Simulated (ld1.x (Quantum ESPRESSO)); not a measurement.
Pseudopotential generation for Pm: TM, LDA (PZ), fully relativistic.

ld1.x (Quantum ESPRESSO) 7.5 input, shortened:

```
&input
   title='Pm', zed=61., rel=2, dft='PZ', iswitch=3,
   config='[Xe] 4f5 5d0 6s0 6p0', rel_dist='average'
 /
 &inputp
   pseudotype=2, tm=.true., lloc=0,
   nlcc=.true., new_core_ps=.true.
 /
4
5P  2  1   6.00   0.00  1.55  1.55  0.0
5D  3  2   0.00   0.00  2.55  2.55  0.0
4F  4  3   5.00   0.00  1.05  1.05  0.0
5S  1  0   2.00   0.00  2.00  2.00  0.0
 &test
   configts(1)='4f5 5s2 5p6 5d0 6s0 6p0'
 /
```

Open shells are filled in proportion to 2j + 1 (rel_dist='average').

Does this generation succeed?

No. ld1.x (Quantum ESPRESSO) 7.5 stopped with "run_pseudo: Errors in PS-KS equation": the pseudo-atom solver did not find the valence states with the expected number of nodes, which is the usual sign of a ghost state.

The run behind this lasted 0.61 s of wall time on one thread (processor not recorded).
